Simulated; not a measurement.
C₈H₁₈MoO₄⁻, that is MoO2(OtBu)2 with one electron more. Total charge -1; doublet. Geometry PBE-D4/def2-SVP, that of the neutral singlet; atoms count from 1.

```xyz
31

Mo   -0.293    0.352   -0.680
O     0.396    1.238   -1.967
O    -1.962    0.225   -1.023
O    -0.028    1.233    0.944
C    -0.516    2.397    1.656
C    -1.998    2.175    1.975
C     0.328    2.486    2.932
C    -0.310    3.627    0.763
H    -2.413    3.047    2.520
H    -2.583    2.036    1.044
H    -2.129    1.274    2.606
H     0.213    1.564    3.535
H     0.010    3.351    3.547
H     1.400    2.608    2.679
H    -0.907    3.543   -0.168
H     0.757    3.730    0.483
H    -0.625    4.549    1.292
O     0.484   -1.340   -0.568
C     0.701   -2.515   -1.387
C     1.523   -2.103   -2.614
C     1.472   -3.499   -0.501
C    -0.668   -3.077   -1.788
H     1.730   -2.983   -3.255
H     0.979   -1.351   -3.220
H     2.490   -1.661   -2.303
H     2.437   -3.058   -0.183
H     1.678   -4.438   -1.053
H     0.884   -3.746    0.406
H    -1.239   -2.338   -2.384
H    -1.264   -3.329   -0.889
H    -0.548   -3.995   -2.398
```

In the def2 sets Mo takes a core potential; there is no spin–orbit coupling. The highest occupied level of the charge -1 doublet lies above zero (up to 1.61 eV). Energy differences disagree on whether the electron is bound (positive means bound): 0.21 eV (vertical, to the charge 0 singlet, at PBE0-D4/def2-SVP), but -0.27 eV at PBE-D4/def2-SVP.

(1) Estimate the Mulliken populations of the heavy atoms from the PBE0/def2-SVP orbitals of the program.

(2) Where does the spin sit?

(3) And the Mayer bond orders between bonded heavy atoms (over 0.3)?

Results:

(1) 
| atom | charge (e) | spin (α − β) | d electrons |
| --- | --- | --- | --- |
| Mo1 | 0.89 | 0.80 | 4.06 |
| O2 | -0.53 | 0.04 | – |
| O3 | -0.53 | 0.04 | – |
| O4 | -0.59 | 0.04 | – |
| C5 | -0.06 | 0.01 | – |
| C6 | -0.01 | 0.00 | – |
| C7 | 0.01 | 0.00 | – |
| C8 | -0.01 | 0.01 | – |
| O18 | -0.59 | 0.04 | – |
| C19 | -0.06 | 0.01 | – |
| C20 | -0.01 | 0.00 | – |
| C21 | 0.01 | 0.00 | – |
| C22 | -0.01 | 0.00 | – |
Mulliken values and Mayer orders depend strongly on the basis.

(2) Summed by element: Mo 0.80, O 0.16, C 0.02, H 0.01, of 1 unpaired in all. Largest on single atoms: Mo1 0.80, O3 0.04, O4 0.04.

(3) Mo1–O2 1.99 (1.71 Å); Mo1–O3 1.99 (1.71 Å); Mo1–O4 0.89 (1.87 Å); Mo1–O18 0.89 (1.87 Å); O4–C5 0.95 (1.45 Å); C5–C6 1.04 (1.53 Å); C5–C7 1.03 (1.53 Å); C5–C8 1.04 (1.53 Å); O18–C19 0.95 (1.45 Å); C19–C20 1.04 (1.53 Å); C19–C21 1.03 (1.53 Å); C19–C22 1.04 (1.53 Å).
